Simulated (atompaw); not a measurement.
PBEsol PAW (atompaw) dataset for radium, non-relativistic all-electron reference.

Input for atompaw 4.2.0.5:

```
Ra 88
GGA-PBESOL loggrid 2001 logderivrange -5 5 251
7 7 6 4 0 0
7 0 0.5
7 1 0
6 2 0
0 0 0
c
c
c
c
c
v
v
c
c
c
c
v
v
c
c
c
v
c
2
3.00 2.30 2.65 2.80
n
n
y
-0.2
n
bloechl gaussian
3 -0.5 ultrasoft
PWSCFOUT
UPFDX 0.0125d0 UPFXMIN -7.d0 UPFZMESH 88.d0
END
```

Command:

```bash
atompaw < Ra.input > Ra.log
```

Output (summary file):

```
[... start of the log left out ...]
   Valence                  :     -836.07823293210402

 PAW parameters:
       lmax =            2
         rc =    3.0148020275862750
        irc =         1527
   rc_shape =    2.3020010742986363
    rc_vloc =    2.6618781571352703
    rc_core =    2.8133229241838777
   Vloc: Non norm-conserving form with l= 3;e=  -5.0000E-01
   Projector type: Bloechl + Gram-Schmidt ortho.
   Gaussian compensation charge shape with gausstol =   1.0000E-04

 Number of basis functions     6
 No.   n  nodes  l      Energy         Cp coeff         Occ
  1    6    5    0   -0.2692566E+01 -0.2238559E+02  0.2000000E+01
  2    7    6    0   -0.6651991E+00 -0.2480830E+02  0.5000000E+00
  3    6    4    1   -0.1856464E+01 -0.1579145E+02  0.6000000E+01
  4    7    5    1   -0.4887288E+00 -0.1765315E+02  0.0000000E+00
  5    6    3    2   -0.7312504E+00 -0.9410490E+01  0.0000000E+00
  6  999    4    2   -0.2000000E+00  0.2832508E+01  0.0000000E+00

 Eigenvalues of overlap operator (in the basis of projectors):
    1       -2.48418402E-03
    2       -1.68520692E-04
    3        1.35416519E-04
    4        2.70223519E-01
    5        6.43264640E-01
    6        9.67221557E-01

The overlap operator has at least one negative eigenvalue!
It might be not positive definite...
Program is stopping.
This probably means that your projectors are too similar
or that your PAW basis is incomplete.
Advice: try to change your input parameters (f.i. : reference energies).
```

The run stopped because the overlap operator built from these waves and projectors is not positive definite.

The run took about 0.39 s on one core of a shared server CPU.
